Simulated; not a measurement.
A geometry optimisation was started from the structure below. [WF5(OH)]+ (intended: bonds 5 F–W, 1 H–O, 1 O–W), all coordinates scaled by 1.25.

```xyz
8

W     -0.1594     0.3401    -0.0735
F     -1.1373     2.3732    -0.5115
F      1.5976     1.5118     0.9020
F      0.8946     0.5025    -2.1415
F     -1.2921     0.3466     1.9594
F     -1.9989    -0.6658    -1.0830
O      0.8039    -1.6645     0.3635
H      1.2915    -2.7440     0.5846
```
Charge +1, spin multiplicity 2.

**Question.** What does the optimisation end at, by PBE0/def2-TZVP with def2 ECPs, unrestricted?

**Answer.** After 14 energy evaluations the energy has fallen by 1400.5 kJ/mol and the intended bonds are there. Against the start: Newly counted as bonds: O7–H8 (1.20 → 0.99 Å). The end point (Cs): minimum.

Final geometry:
Bonds (Å): W1–F2 1.777, W1–F3 1.803, W1–F4 1.807, W1–F5 1.807, W1–F6 1.814, W1–O7 2.233, O7–H8 0.985; angles (°): F2–W1–F3 98.0, F2–W1–F4 102.9, F2–W1–F5 102.9, F2–W1–F6 97.0, F2–W1–O7 179.6, F3–W1–F4 88.7, F3–W1–F5 88.7, F3–W1–F6 165.1, F3–W1–O7 81.6, F4–W1–F5 154.2, F4–W1–F6 88.0, F4–W1–O7 77.1, F5–W1–F6 88.0, F5–W1–O7 77.1, F6–W1–O7 83.5, W1–O7–H8 121.8.

At the end point <S²> = 0.75. Spin–orbit coupling is left out, which matters for heavy atoms. The multiplicity was held at 2; other spin states were not compared, and one may lie lower. Bonds are judged by distance (1.2 times the sum of covalent radii, 1.32 for bridging hydrogen, 1.5 where pieces are held stiffly; atoms across a flat four-ring of two O, N, S or halogen bridges, and doubly bridged s-block atoms, are not joined).
